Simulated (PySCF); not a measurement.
Ranking problems on computed properties.

All species are isolated and taken at one optimised geometry, non-relativistic unless stated. Electronic properties by PySCF.

The conformers computed, where there is a choice (atom-mapped SMILES and torsion angles):
- `[CH2:1]=[C:2]1[CH2:3][C@@H:4]([CH2:5][Cl:6])[C@@H:7]1[Cl:8]`: C3–C4–C5–Cl6 -69°
- `[CH2:1]=[CH:2][O:3][Si@@H:4]([CH3:5])[O:6][CH3:7]`: C1–C2–O3–Si4 -179°, C2–O3–Si4–C5 57°, O3–Si4–O6–C7 -179°
- `[CH2:1]=[CH:2]/[CH:3]=[CH:4]\[CH2:5][C:6]([F:7])([F:8])[F:9]`: C1–C2–C3–C4 178°, C3–C4–C5–C6 118°, C4–C5–C6–F7 180°
- `[CH:1]#[C:2][C:3](=[O:4])[O:5][CH2:6][C:7]#[N:8]`: C2–C3–O5–C6 180°, C3–O5–C6–C7 106°
- `[CH2:1]=[CH:2][C:3]1([C:4]([F:5])([F:6])[F:7])[CH2:8][CH2:9]1`: C1–C2–C3–C4 179°, C2–C3–C4–F5 -61°
- `[CH2:1][S:2][C:3](=[CH2:4])[Cl:5]`: C1–S2–C3–C4 -177°
- `[CH2:1]=[CH:2][C:3](=[CH2:4])[O:5][C:6]([F:7])([F:8])[F:9]`: C1–C2–C3–C4 180°, C2–C3–O5–C6 180°, C3–O5–C6–F7 180°
- `[O:1]=[C:2]=[CH:3][CH2:4][C@@H:5]([F:6])[CH:7]([F:8])[F:9]`: C2–C3–C4–C5 110°, C3–C4–C5–F6 65°, C4–C5–C7–F8 81°

The conformers of `F[C@@H]1[C@H](F)C=CC[C@@H]1F` and `O=C1CC(F)(F)C[C@@H]1F` aren't listed.

**Question.** Rank by lowest triplet excitation (Tamm–Dancoff), highest first (TDA B3LYP/def2-SVPD at GFN2-xTB geometries).
A. `ClC[C@@H]1CC(=C)[C@H]1Cl`
B. `F[C@@H]1[C@H](F)C=CC[C@@H]1F`
C. `F[C@@H]1C(CC(F)(F)C1)=O`
D. `c1(cnnnc1)C`

**Answer.** B (4.43 eV), A (4.12 eV), C (3.50 eV), D (2.58 eV).

**Question.** By how much do the two ends of that ranking differ?

**Answer.** By 1.85 eV, between `F[C@@H]1[C@H](F)C=CC[C@@H]1F` and `Cc1cnnnc1`.

**Question.** Rank by dipole moment, highest first (CAM-B3LYP/def2-SVPD at GFN2-xTB geometries).
A. `C=CO[Si@@H](C)OC`
B. `C#Cc1cnnc(F)n1`
C. `C=C/C=C\CC(F)(F)F`
D. `C#CC(=O)OCC#N`

**Answer.** B (4.45 D), D (3.83 D), C (2.59 D), A (2.35 D).

**Question.** By how much do the two ends of that ranking differ?

**Answer.** By 2.10 D, between `C#Cc1cnnc(F)n1` and `C=CO[Si@@H](C)OC`.

**Question.** Rank by smallest rotational constant, lowest first (GFN2-xTB).
A. `C=C1C[C@@H](CCl)[C@@H]1Cl`
B. `O=C=CC[C@@H](F)C(F)F`
C. `Fc1cccc2c(Cl)nnn12`
D. `[CH2]SC(=C)Cl` [radical]
E. `C(C1(CC1)C=C)(F)(F)F`
F. `C=CC(=C)OC(F)(F)F`

**Answer.** C (0.541 GHz), A (0.612 GHz), B (0.696 GHz), F (0.971 GHz), E (1.156 GHz), D (1.733 GHz).

**Question.** Rank by static isotropic polarisability, highest first (B3LYP/def2-SVPD at GFN2-xTB geometries).
A. `O=C1CC(F)(F)C[C@@H]1F`
B. `C=C1C[C@@H](CCl)[C@@H]1Cl`
C. `C=CC(=C)OC(F)(F)F`
D. `O=C=CC[C@@H](F)C(F)F`

**Answer.** B (99.1 au), C (71.0 au), D (66.0 au), A (60.9 au).

**Question.** By how much do the two ends of that ranking differ?

**Answer.** By 38.2 au, between `C=C1C[C@@H](CCl)[C@@H]1Cl` and `O=C1CC(F)(F)C[C@@H]1F`.

**Question.** Rank by HOMO energy, lowest first (B3LYP/def2-SVPD at GFN2-xTB geometries).
A. `C=CC(=C)OC(F)(F)F`
B. `F[C@@H]1[C@H](F)C=CC[C@@H]1F`
C. `O=C1CC(F)(F)C[C@@H]1F`
D. `C(=C=O)C[C@@H](F)C(F)F`
E. `C=C1C[C@@H](CCl)[C@@H]1Cl`

**Answer.** C (-7.81 eV), B (-7.70 eV), E (-7.50 eV), A (-7.14 eV), D (-6.91 eV).

**Question.** By how much do the two ends of that ranking differ?

**Answer.** By 0.90 eV, between `O=C=CC[C@@H](F)C(F)F` and `O=C1CC(F)(F)C[C@@H]1F`.

**Question.** Rank by lowest singlet excitation, highest first (TDDFT B3LYP/def2-SVPD at GFN2-xTB geometries).
A. `CC1=CN=NN=C1`
B. `C=C1C[C@@H](CCl)[C@@H]1Cl`
C. `O=C1CC(F)(F)C[C@@H]1F`
D. `F[C@@H]1[C@H](F)C=CC[C@@H]1F`
E. `O=C=CC[C@@H](F)C(F)F`

**Answer.** D (6.73 eV), B (5.97 eV), C (4.03 eV), E (3.67 eV), A (3.46 eV).

**Question.** Give the two extremes of that set as wavelengths.

**Answer.** `Cc1cnnnc1`: 359 nm; `F[C@@H]1[C@H](F)C=CC[C@@H]1F`: 184 nm.

Run times: 13 timed runs behind this (inputs of 9 to 17 atoms) took 23 s to 2.1 min of wall time each (median 76 s), on one thread of various AMD EPYC, Arm Neoverse and Intel Xeon processors (where recorded). For example: TDDFT CAM-B3LYP/def2-SVPD (4 runs, 11 to 17 atoms), 23 to 83 s each; TDDFT B3LYP/def2-SVPD (6 runs, 12 to 16 atoms), 45 s to 2.1 min each. This isn't a like-for-like benchmark. Some hosts were shared with other jobs.
